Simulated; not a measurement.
C₂H₅GaGe, SMILES `C#[C][GeH2][GaH2]`, 9 atoms. Total charge 0; spin multiplicity 1. Correlated methods include outer-core shells of Ga, Ge, which these sets cover unevenly. Scalar relativity is left out up to krypton. All runs use 4 threads of an Arm Neoverse V2 on a shared host. Correlated methods freeze the cores.

(1) How many basis functions does each run have, and how long does it take? RKS PBE0-D4/def2-TZVP frequencies; RKS B97M-V/def2-TZVPP energy; RHF-CCSD(T)/def2-SVP energy; RHF-MP2/def2-QZVPP energy; RKS ωB97M-V/def2-SVP energy; direct RPA on PBE orbitals/def2-TZVPP energy; RKS PBE0-D4/def2-TZVP relaxation (29 steps); RHF-CCSD(T)/def2-TZVPP energy; RKS ωB97M-V/def2-QZVPP energy; RKS PBE0-D4/def2-SVP energy; RKS BLYP-D4/def2-TZVPP energy; RKS PBE0-D4/def2-QZVPP energy. (Best estimate.)

Results:

(1) The calculation gave: Other jobs shared the machine, so times are rough.

```
                                level                    job  functions  wall time  peak host memory (GiB)
                 RKS PBE0-D4/def2-SVP                 energy        117      1.2 s                    0.28
               RKS BLYP-D4/def2-TZVPP                 energy        228      1.6 s                     0.3
direct RPA on PBE orbitals/def2-TZVPP                 energy        228      3.8 s                    0.55
                 RKS ωB97M-V/def2-SVP                 energy        117      4.7 s                    0.41
                 RHF-CCSD(T)/def2-SVP                 energy        117        7 s                    0.59
               RKS PBE0-D4/def2-QZVPP                 energy        442      7.5 s                     1.8
                RKS B97M-V/def2-TZVPP                 energy        228      8.5 s                    0.39
               RKS ωB97M-V/def2-QZVPP                 energy        442       17 s                     2.1
                   RHF-MP2/def2-QZVPP                 energy        442       18 s                     2.4
                RKS PBE0-D4/def2-TZVP  relaxation (29 steps)        188       83 s                    0.59
                RKS PBE0-D4/def2-TZVP            frequencies        188      120 s                    0.59
               RHF-CCSD(T)/def2-TZVPP                 energy        228      120 s                     3.8
```
